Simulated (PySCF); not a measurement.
This PySCF input asks for the NMR shieldings of `N#C/C=C1\CC=C[SiH2]O1`, C6H7NOSi; the geometry comes from GFN2-xTB.

```python
import basis_set_exchange as bse
import numpy as np
from pyscf import gto, dft
from pyscf.prop import nmr

atoms = """
N     3.926048   -0.591683    0.434079
C     2.983988    0.054055    0.559815
C     1.849326    0.855566    0.725712
C     0.659782    0.567654    0.167846
C     0.442842   -0.644649   -0.696384
C    -0.798006   -1.411759   -0.331275
C    -1.948955   -0.818371   -0.032162
Si   -1.956078    1.056224    0.039057
O    -0.373940    1.386984    0.370502
H     1.969476    1.741163    1.333381
H     0.339112   -0.292885   -1.730513
H     1.323958   -1.284981   -0.646807
H    -0.696860   -2.489615   -0.343387
H    -2.810510   -1.419551    0.215411
H    -2.277368    1.656577   -1.256201
H    -2.640413    1.644215    1.179515
"""
names = dict.fromkeys(["N", "C", "Si", "O", "H"], "pcSseg-1")
basis = {el: gto.basis.parse(bse.get_basis(n, elements=[el], fmt="nwchem")) for el, n in names.items()}
mol = gto.M(atom=atoms, basis=basis, charge=0, verbose=0)
mf = dft.RKS(mol, xc="PBE0")
mf.grids.level = 2
mf.grids.alignment = dft.numint.BLKSIZE   # the property module wants whole blocks of grid points
mf.conv_tol = 1e-9
mf.kernel()

calc = nmr.RKS(mf)   # GIAO
C = mf.mo_coeff
Co = C[:, mf.mo_occ > 0]
resp = mf.gen_response(singlet=True, hermi=2)
def vind(x):   # induced exchange potential for any number of trial vectors
    d = np.einsum("pi,xij,qj->xpq", C, 2 * x.reshape(-1, C.shape[1], Co.shape[1]), Co, optimize=True)
    return np.einsum("xpq,pi,qj->xij", resp(d - d.transpose(0, 2, 1)), C, Co, optimize=True).ravel()
mo1, _ = nmr.rhf.solve_mo1(calc, with_cphf=vind)
sigma = calc.kernel(mo1)
for i, s in enumerate(sigma):   # ppm
    print("%2d %-2s %9.2f" % (i, mol.atom_pure_symbol(i), np.trace(s) / 3))
```

Q: What does it print?

A: 
```
 0 N     -54.47
 1 C      64.53
 2 C     103.32
 3 C       9.68
 4 C     151.10
 5 C      31.24
 6 C      56.80
 7 Si    376.32
 8 O     203.37
 9 H      26.89
10 H      28.86
11 H      27.57
12 H      24.33
13 H      25.52
14 H      26.26
15 H      26.46
```

These numbers come from an equivalent density-fitted implementation of the same equations, which agrees with the script to about 0.01 ppm for H and up to a few tenths of a ppm for heavy atoms, so last digits may differ.

Q: Turn these shieldings into chemical shifts. Chemical shifts δ = σref − σ; NH3 for ¹⁵N (σ = 267.73 ppm); ¹³C (σ = 186.93 ppm), ²⁹Si (σ = 349.16 ppm), ¹H (σ = 31.72 ppm) vs TMS; ¹⁷O (σ = 336.08 ppm) vs H2O, all at this level.

A: Averaging equivalent atoms: N 0: 322.2; C 3: 177.2; C 5: 155.7; C 6: 130.1; C 1: 122.4; C 2: 83.6; C 4: 35.8; Si 7: -27.2; O 8: 132.7; H 12: 7.39; H 13: 6.20; H 14/15: 5.36; H 9: 4.82; H 10/11: 3.50 ppm. Experimental scales use liquid or dissolved standards, which lie at an offset from isolated NH3 (liquid NH3: subtract about 20 ppm) and H2O (liquid H2O: subtract about 36 ppm). Unscaled 15N shifts of sp2 nitrogen come out 20 to 40 ppm too high even then.

Size and cost of the density-fitted run: 195 basis functions, 57 s wall time on 1 thread of an Arm Neoverse N1, shared host; peak memory 0.85 GiB.
